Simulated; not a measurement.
Cu(NH3)(OMe) (CH6CuNO). Total charge 0; singlet. Geometry PBE-D4/def2-SVP, basis def2-TZVP.

```xyz
10

Cu   -0.332   -0.010   -0.530
N    -1.813   -1.067   -1.156
H    -2.701   -0.818   -0.693
H    -1.670   -2.075   -0.993
H    -1.970   -0.954   -2.170
O     1.043    1.046   -0.102
C     1.692    0.973    1.121
H     1.053    1.220    2.016
H     2.539    1.709    1.152
H     2.159   -0.025    1.355
```

```
run  HOMO (eV)  LUMO (eV)
  A      -4.02      -0.94
  B      -5.26      -0.71
  C      -4.58      -0.68
  D      -7.66       1.10
  E      -6.68      -0.16
  F      -4.18      -1.41
```

**Question.** The runs used B97M-V, BHLYP, PBE0, r2SCAN, r2SCANh, ωB97X-V. Estimate which is which.

**Answer.** A r2SCAN (0 % exact exchange); B PBE0 (25 % exact exchange); C r2SCANh (10 % exact exchange); D ωB97X-V (range-separated); E BHLYP (50 % exact exchange); F B97M-V (0 % exact exchange). Exact exchange lowers occupied and raises empty levels; among semilocal functionals meta-GGAs tend to open the gap a little, and such runs are hard to tell apart. The gap grows from 2.77 eV (B97M-V) to 8.77 eV (ωB97X-V).

Cost: 6 timed runs behind this (inputs of 10 atoms) took 4 to 11 s of wall time each (median 4.4 s), on 2 threads of AMD EPYC 7R13. Among them: B97M-V/def2-TZVP single point, 8.1 s; wB97X-V/def2-TZVP single point, 11 s. This isn't a like-for-like benchmark. The hosts were shared with other jobs. The program was a development build.
